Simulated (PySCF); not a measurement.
Isomers of C7H9N, mass 107.073 u with the commonest isotopes. Theory: PBE0/def2-SVPD in PySCF (dipole) on a GFN2-xTB geometry, gas phase. One conformer each, none proved a minimum here; rigid rotors.

**Question.** Order these by rotational constant B, smallest first.
A. `[H]/[N:4]=[C:3](/[C:2]#[CH:1])[C@H:5]([CH3:6])[CH:7]=[CH2:8]` with C2–C3–C5–C6 -78°, C3–C5–C7–C8 99°
B. `[H]/[N:1]=[CH:2]\[CH:3]1[CH:4]=[CH:5][CH2:6][CH:7]=[CH:8]1` with N1–C2–C3–C4 -13°, C2–C3–C4–C5 97°, C4–C5–C6–C7 18°, C5–C6–C7–C8 -18°, C2–C3–C8–C7 -100°
C. `[CH:1]#[C:2][C@H:3]1[CH2:4][CH2:5][CH2:6][CH:7]=[N:8]1` with C2–C3–C4–C5 73°, C3–C4–C5–C6 61°, C4–C5–C6–C7 -43°, C5–C6–C7–N8 14°
D. `C(#CC1CCCN=1)C`
E. `C1[C@@H](C#N)[C@H]2C[C@@H]1C2`
F. o-toluidine, `Cc1ccccc1N`
G. `[CH2:1]=[CH:2][C:3]([CH:4]=[CH2:5])=[CH:6][N:7]=[CH2:8]` with C1–C2–C3–C4 -28°, C2–C3–C4–C5 -28°, C3–C6–N7–C8 -176°
H. `[N:1]#[C:2][C@H:3]1[CH2:4][C@@H:5]2[CH2:6][C@@H:7]2[CH2:8]1` with C2–C3–C4–C5 148°, C3–C4–C5–C6 49°, C4–C5–C6–C7 -97°, C5–C6–C7–C8 97°
I. `C1/C(=N/C)[C@@H](C#C)C1`

**Answer.** D (979.3 MHz), G (1260 MHz), A (1354 MHz), H (1437 MHz), E (1695 MHz), C (1793 MHz), B (1915 MHz), I (2173 MHz), F (2224 MHz).

**Question.** Order these by radius of gyration √(Σ m r²/M), largest first.
A. `C#C[C@H]1CC/C1=N/C`
B. `[H]/[N:1]=[CH:2]\[CH:3]1[CH:4]=[CH:5][CH2:6][CH:7]=[CH:8]1` with N1–C2–C3–C4 -13°, C2–C3–C4–C5 97°, C4–C5–C6–C7 18°, C5–C6–C7–C8 -18°, C2–C3–C8–C7 -100°
C. `[H]/[N:4]=[C:3](/[C:2]#[CH:1])[C@H:5]([CH3:6])[CH:7]=[CH2:8]` with C2–C3–C5–C6 -78°, C3–C5–C7–C8 99°
D. o-toluidine (`CC1=CC=CC=C1N`)
E. `[CH2:1]=[CH:2][C:3]([CH:4]=[CH2:5])=[CH:6][N:7]=[CH2:8]` with C1–C2–C3–C4 -28°, C2–C3–C4–C5 -28°, C3–C6–N7–C8 -176°
F. `CC#CC1CCCN=1`

**Answer.** F (2.328 Å), E (2.209 Å), C (2.088 Å), A (1.987 Å), D (1.885 Å), B (1.843 Å).

**Question.** Order these by dipole moment, smallest first.
A. `CC#CC1=NCCC1`
B. `[H]/[N:1]=[CH:2]\[CH:3]1[CH:4]=[CH:5][CH2:6][CH:7]=[CH:8]1` with N1–C2–C3–C4 -13°, C2–C3–C4–C5 97°, C4–C5–C6–C7 18°, C5–C6–C7–C8 -18°, C2–C3–C8–C7 -100°
C. o-toluidine (`Cc1ccccc1N`)
D. `C#C[C@H]1CC/C1=N/C`
E. `C1[C@H]2C[C@@H](C#N)[C@@H]1C2`

**Answer.** D (1.34 D), C (1.71 D), A (2.18 D), B (2.47 D), E (4.37 D).

```csv
SMILES,point group,Ia (u·Å²),Ib (u·Å²),Ic (u·Å²),κ,μa (D),μb (D),μc (D)
CC#CC1=NCCC1,–,70.81,516.07,573.87,-0.97,0.62,2.09,0.06
C#C[C@H]1CC/C1=N/C,C1,209.41,232.52,403.20,0.59,1.02,0.32,0.80
[H]/N=C\C1C=CCC=C1,C1,151.58,263.95,311.66,-0.66,2.12,0.18,1.26
N#C[C@@H]1C[C@H]2C[C@@H]1C2,C1,108.26,298.24,312.36,-0.95,4.20,0.66,1.02
N#C[C@H]1C[C@@H]2C[C@@H]2C1,Cs,91.20,351.67,394.49,-0.93,4.35,0.00,0.53
[H]/N=C(/C#C)[C@H](C)C=C,C1,123.10,373.38,437.33,-0.87,1.13,1.95,0.84
Cc1ccccc1N,–,155.07,227.19,378.74,-0.08,1.38,0.61,0.82
C=CC(C=C)=CN=C,C1,127.35,401.05,516.92,-0.81,0.36,1.12,0.30
C#C[C@H]1CCCC=N1,C1,144.05,281.79,325.49,-0.75,1.56,1.82,0.39
```

Run times: 9 timed runs behind this (TDDFT PBE0/def2-SVPD; inputs of 17 atoms) needed 18 to 54 s of wall time each (median 39 s), on one thread of various AMD EPYC, Arm Neoverse and Intel Xeon processors. The hosts were shared with other jobs.
